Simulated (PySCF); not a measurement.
C₃H₅, charge +1, singlet, geometry from GFN2-xTB (a state made from the parent by changing its charge). Base run: M06L/pcseg-1 in PySCF.

Input for PySCF:
```python
from pyscf import gto, scf, dft

mol = gto.M(
    atom='''
C     1.336129   -0.092152    0.221863
C     0.099879   -0.009143    0.014878
C    -1.262775    0.073359   -0.214532
H     1.854680   -1.016558    0.466143
H     2.036229    0.737933    0.185093
H    -1.530361    1.143100   -0.232906
H    -1.560382   -0.358419   -1.174212
H    -1.839570   -0.338437    0.622630
''',
    basis='pcseg-1',
    charge=1,
    spin=0,
    verbose=4,
)

mf = dft.RKS(mol)
mf.xc = 'm06l'
mf.kernel()
```

Variants of this job, named by their change:

```json
[
 {"change": "base", "ΔE vs base (µEh)": "0.0", "grid points": "91400", "electrons on the grid": "22.00001"},
 {"change": "grids.atom_grid = (30, 110)", "ΔE vs base (µEh)": "332", "grid points": "19704", "electrons on the grid": "21.99969"},
 {"change": "grids.level = 4", "ΔE vs base (µEh)": "-25.0", "grid points": "164368", "electrons on the grid": "22.00000"},
 {"change": "grids.atom_grid = (50, 194)", "ΔE vs base (µEh)": "-63.9", "grid points": "52904", "electrons on the grid": "22.00002"},
 {"change": "grids.prune = dft.gen_grid.treutler_prune", "ΔE vs base (µEh)": "-33.0", "grid points": "78400", "electrons on the grid": "22.00000"},
 {"change": "grids.level = 1", "ΔE vs base (µEh)": "-177", "grid points": "27904", "electrons on the grid": "22.00000"},
 {"change": "grids.becke_scheme = stratmann", "ΔE vs base (µEh)": "-0.1", "grid points": "91400", "electrons on the grid": "22.00001"},
 {"change": "grids.atom_grid = (99, 590)", "ΔE vs base (µEh)": "-24.8", "grid points": "260088", "electrons on the grid": "22.00000"},
 {"change": "grids.radi_method = delley", "ΔE vs base (µEh)": "-0.1", "grid points": "98384", "electrons on the grid": "22.00001"},
 {"change": "grids.radi_method = gauss_chebyshev", "ΔE vs base (µEh)": "16.6", "grid points": "89024", "electrons on the grid": "22.00001"},
 {"change": "grids.atom_grid = (150, 974)", "ΔE vs base (µEh)": "-25.1", "grid points": "650280", "electrons on the grid": "22.00000"}
]
```
